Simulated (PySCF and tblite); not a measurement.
The numbers below are computed, except where a source is named.
System: C5H7FSi, numbered as in [F:1][C:2]1=[CH:3][C@H:4]([SiH3:5])[CH:6]=[CH:7]1.

The path came from a restrained scan, a climbing-image band and a saddle search at GFN2-xTB; energies are PBE0/pcSseg-1 + D3(BJ)//PBE0-D3(BJ)/def2-SVP, thermal terms GFN2-xTB. Rates follow Eyring's equation with the number of equivalent paths and no tunnelling. (PySCF 2.14 with density fitting, tblite 0.8.)

Q: What barrier does the shift of Si5 from C4 to C6 meet, and how fast is it at 298 K?

A: The electronic barrier is 13.4 kcal/mol and ΔG‡(298 K) 13.8 kcal/mol, over a Cs saddle with an imaginary mode of 268i cm⁻¹ (GFN2-xTB). With 1 equivalent path, k is 452 s⁻¹, a mean lifetime of the start of 2.2 ms against this motion.
